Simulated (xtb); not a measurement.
C₄H₁₃OSi₂, charge +1, singlet, at a GFN2-xTB geometry (a state made from the parent by changing its charge); GFN1-xTB (xtb).

The xtb input:
```
$ xtb mol.xyz --gfn 1 --chrg 1 --grad --json

# file mol.xyz
20

C      2.86515613    -0.96154363     0.61130205
Si     1.55035669     0.17095118    -0.10480136
C      1.87778186     1.70436206    -1.13878481
O      0.06605082    -0.19759096     0.18624518
Si    -1.62845232    -0.52782508     0.44122636
C     -2.31400278     1.12660654     1.04837335
C     -2.22017945    -1.06852531    -1.27129565
H      3.31049285    -0.53127624     1.50783718
H      2.44733487    -1.93069133     0.88608136
H      3.67770529    -1.13097146    -0.09361661
H      1.01215334     2.36732624    -1.15514938
H      2.10906473     1.44260372    -2.17092771
H      2.72803022     2.26995542    -0.76051092
H     -1.51844973    -1.58093673     1.44480244
H     -3.35720140     1.02680467     1.33288060
H     -2.26377103     1.89653478     0.28089414
H     -1.77712957     1.49405564     1.91964961
H     -3.26413024    -1.36553785    -1.23888408
H     -2.13621373    -0.26793822    -2.00360067
H     -1.65548810    -1.91836414    -1.64693723
```

Write the output that xtb gives for this input, abridged.


```
   ID    Z sym.   atoms
    1    6 C      1, 3, 6, 7
    2   14 Si     2, 5
    3    8 O      4
    4    1 H      8-20

           -------------------------------------------------
          |                Calculation Setup                |
           -------------------------------------------------

           -------------------------------------------------
          |                 G F N 1 - x T B                 |
           -------------------------------------------------

          ...................................................
          :                      SETUP                      :
          :.................................................:
          :  # basis functions                  66          :
          :  # atomic orbitals                  64          :
          :  # shells                           42          :
          :  # electrons                        42          :
          :  # halogen bonds                     0          :
          :  max. iterations                   250          :
          :  Hamiltonian                  GFN1-xTB          :
          :  restarted?                      false          :
          :  GBSA solvation                  false          :
          :  PC potential                    false          :
          :  electronic temp.          300.0000000     K    :
          :  accuracy                    1.0000000          :
          :  -> integral cutoff          0.2500000E+02      :
          :  -> integral neglect         0.1000000E-07      :
          :  -> SCF convergence          0.1000000E-05 Eh   :
          :  -> wf. convergence          0.2000000E-04 e    :
          :  Broyden damping             0.4000000          :
          :  net charge                          1          :
          :  unpaired electrons                  0          :
          ...................................................

 iter      E             dE          RMSdq      gap      omega  full diag
   1    -23.8335282 -0.238335E+02  0.795E+00    5.01       0.0  T
   2    -23.8615331 -0.280049E-01  0.467E+00    3.73       1.0  T
   3    -23.8333506  0.281825E-01  0.990E-01    3.85       1.0  T
   4    -23.8656886 -0.323380E-01  0.205E-01    3.28       1.0  T
   5    -23.8664877 -0.799112E-03  0.934E-02    3.52       1.0  T
   6    -23.8667194 -0.231715E-03  0.292E-02    3.49       1.0  T
   7    -23.8667229 -0.349965E-05  0.132E-02    3.49       1.7  T
   8    -23.8667291 -0.615620E-05  0.322E-03    3.50       6.9  T
   9    -23.8667294 -0.356229E-06  0.762E-04    3.50      29.3  T
  10    -23.8667294 -0.168568E-07  0.194E-04    3.50     115.4  T
  11    -23.8667294 -0.150645E-08  0.709E-05    3.50     315.2  T

   *** convergence criteria satisfied after 11 iterations ***

         :::::::::::::::::::::::::::::::::::::::::::::::::::::
         ::                     SUMMARY                     ::
         :::::::::::::::::::::::::::::::::::::::::::::::::::::
         :: total energy             -23.578257193007 Eh    ::
         :: gradient norm              0.038062479694 Eh/a0 ::
         :: HOMO-LUMO gap              3.496891027565 eV    ::
         ::.................................................::
         :: SCC energy               -23.866729438002 Eh    ::
         :: -> electrostatic           0.093712622856 Eh    ::
         :: repulsion energy           0.296626272692 Eh    ::
         :: dispersion energy         -0.008154027696 Eh    ::
         :: halogen bond corr.         0.000000000000 Eh    ::
         :: add. restraining           0.000000000000 Eh    ::
         :: total charge               1.000000000000 e     ::
         :::::::::::::::::::::::::::::::::::::::::::::::::::::

           -------------------------------------------------
          |                Property Printout                |
           -------------------------------------------------

    * Orbital Energies and Occupations

[...]
        28                         -0.2544693              -6.9245
        29                         -0.2511191              -6.8333
        30                         -0.2397580              -6.5241
        31                         -0.2225167              -6.0550
        32                         -0.2194100              -5.9704
       ...                                ...                  ...
        64                          1.2913433              35.1392
      -------------------------------------------------------------
                  HL-Gap            0.1285084 Eh            3.4969 eV
             Fermi-level           -0.4918635 Eh          -13.3843 eV

  Mulliken/CM5 charges         n(s)   n(p)   n(d)
     1C    -0.12402 -0.23160   1.005  3.119  0.000
     2Si    0.60967  0.50037   1.271  1.273  0.846
     3C    -0.12589 -0.23358   1.005  3.121  0.000
     4O    -0.35243 -0.36898   1.638  4.714  0.000
     5Si    0.43544  0.24453   1.236  1.555  0.774
     6C    -0.18802 -0.29824   1.003  3.185  0.000
     7C    -0.18752 -0.29772   1.003  3.185  0.000
     8H     0.09576  0.15060   0.904  0.000  0.000
     9H     0.09863  0.15404   0.901  0.000  0.000
    10H     0.08819  0.14293   0.912  0.000  0.000
    11H     0.09562  0.15101   0.904  0.000  0.000
    12H     0.09503  0.14984   0.905  0.000  0.000
    13H     0.08837  0.14310   0.912  0.000  0.000
    14H    -0.03502  0.05545   1.035  0.000  0.000
    15H     0.07186  0.12701   0.928  0.000  0.000
    16H     0.06437  0.11969   0.936  0.000  0.000
    17H     0.06658  0.12210   0.933  0.000  0.000
    18H     0.07159  0.12675   0.928  0.000  0.000
    19H     0.06504  0.12043   0.935  0.000  0.000
    20H     0.06676  0.12227   0.933  0.000  0.000

Wiberg/Mayer (AO) data.
largest (>0.10) Wiberg bond orders for each atom

 ---------------------------------------------------------------------------
     #   Z sym  total        # sym  WBO       # sym  WBO       # sym  WBO
 ---------------------------------------------------------------------------
     1   6 C    3.991 --     2 Si   1.090    10 H    0.927     9 H    0.924
                             8 H    0.918
     2  14 Si   4.222 --     4 O    1.597     1 C    1.090     3 C    1.087
     3   6 C    3.992 --     2 Si   1.087    13 H    0.928    11 H    0.926
                            12 H    0.919
     4   8 O    2.580 --     2 Si   1.597     5 Si   0.892
     5  14 Si   4.362 --     6 C    1.075     7 C    1.075    14 H    0.919
                             4 O    0.892
     6   6 C    3.963 --     5 Si   1.075    15 H    0.936    17 H    0.935
                            16 H    0.931
     7   6 C    3.964 --     5 Si   1.075    18 H    0.936    20 H    0.934
                            19 H    0.931
     8   1 H    0.989 --     1 C    0.918
     9   1 H    0.989 --     1 C    0.924
    10   1 H    0.990 --     1 C    0.927
    11   1 H    0.990 --     3 C    0.926
    12   1 H    0.990 --     3 C    0.919
    13   1 H    0.990 --     3 C    0.928
    14   1 H    0.995 --     5 Si   0.919
    15   1 H    0.994 --     6 C    0.936
    16   1 H    0.996 --     6 C    0.931
    17   1 H    0.995 --     6 C    0.935
    18   1 H    0.994 --     7 C    0.936
    19   1 H    0.995 --     7 C    0.931
    20   1 H    0.995 --     7 C    0.934
 ---------------------------------------------------------------------------

Topologies differ in total number of bonds
Writing topology from bond orders to xtbtopo.mol

 dipole moment from electron density (au)
     X       Y       Z
   2.1489   0.4868  -0.3807  total (Debye):    5.683

           -------------------------------------------------
          | TOTAL ENERGY              -23.578257193007 Eh   |
          | GRADIENT NORM               0.038062479694 Eh/α |
          | HOMO-LUMO GAP               3.496891027565 eV   |
           -------------------------------------------------

normal termination of xtb
```
